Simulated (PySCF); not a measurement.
CaCl (SMILES [Cl][Ca]), doublet, geometry from GFN2-xTB (such geometries of metal compounds can be far from the true shape) (the spin is typed, not shown lowest); M062X/6-31G (PySCF).

A correct input:

Here is a job for PySCF.
```python
from pyscf import gto, scf, dft

mol = gto.M(
    atom='''
Ca   -0.00000000   -0.00000000   -1.08674836
Cl    0.00000000    0.00000000    1.27852748
''',
    basis='6-31g',
    spin=1,
    verbose=4,
)

mf = dft.UKS(mol)
mf.xc = 'm062x'
mf.kernel()
```

It converges to -1137.71271 Eh.

Edit:
```diff
 mf.xc = 'm062x'
+mf.grids.level = 0
 mf.kernel()
```

What happens when this is run?

grids.level = 0 is too coarse. The run ends without an error, but with the wrong result: -1137.77450 Eh against -1137.71271 Eh for the correct input (-38.77 kcal/mol). Signs: electrons on the grid 37.003 in place of 37.000.

Edit:
```diff
     atom='''
-Ca   -0.00000000   -0.00000000   -1.08674836
-Cl    0.00000000    0.00000000    1.27852748
+Ca   -0.00000000   -0.00000000   -2.05365677
+Cl    0.00000000    0.00000000    2.41606678
 ''',
```

Predict the outcome of the edited job.

Coordinates in bohr were typed where the program reads ångström. The run ends without an error, but with the wrong result: -1137.65220 Eh against -1137.71271 Eh for the correct input (37.97 kcal/mol). Signs: nuclear repulsion 40.25 Eh in place of 76.07 Eh; <S^2> 0.76 in place of 0.75.

Edit:
```diff
     atom='''
-Ca   -0.00000000   -0.00000000   -1.08674836
+Ca   -0.00000000   -0.00000000
```

Predict the outcome of the edited job.

The z coordinate of atom 1 was lost. The program stops before any SCF cycle: `ValueError: Zmatrix format error at L1 Cl    0.00000000    0.00000000    1.27852748`.
